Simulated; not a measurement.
CH₆CuNO⁺, that is Cu(NH3)(OMe) with one electron fewer. The state is a doublet with charge 1. Geometry PBE-D4/def2-SVP, that of the neutral singlet; atoms count from 1.

Cartesian coordinates in Å:
```
Cu 0.248 0.533 -0.214
N 0.179 1.452 -1.903
H -0.737 1.896 -2.075
H 0.352 0.819 -2.699
H 0.885 2.202 -1.967
O 0.419 -0.198 1.407
C -0.196 -1.389 1.760
H -1.322 -1.368 1.743
H 0.078 -1.666 2.813
H 0.095 -2.281 1.136
```

Question: Estimate the Mulliken populations from the PBE0/def2-TZVP orbitals of the program.

Answer: 
```csv
atom,charge (e),spin (α − β),d electrons
Cu1,0.36,0.18,9.68
N2,-0.54,-0.01,–
H3,0.32,0.00,–
H4,0.32,0.00,–
H5,0.32,0.00,–
O6,-0.17,0.70,–
C7,-0.20,-0.03,–
H8,0.20,0.08,–
H9,0.19,0.00,–
H10,0.20,0.07,–
```
Mulliken values depend strongly on the basis.

Question: Where does the spin sit?

Answer: Summed by element: Cu 0.18, N -0.01, H 0.15, O 0.70, C -0.03, of 1 unpaired in all. Largest on single atoms: O6 0.70, Cu1 0.18, H8 0.08.

Question: And the Mayer bond orders between heavy atoms (over 0.3)?

Answer: Cu1–N2 0.67 (1.92 Å); Cu1–O6 0.91 (1.79 Å); O6–C7 0.96 (1.39 Å).
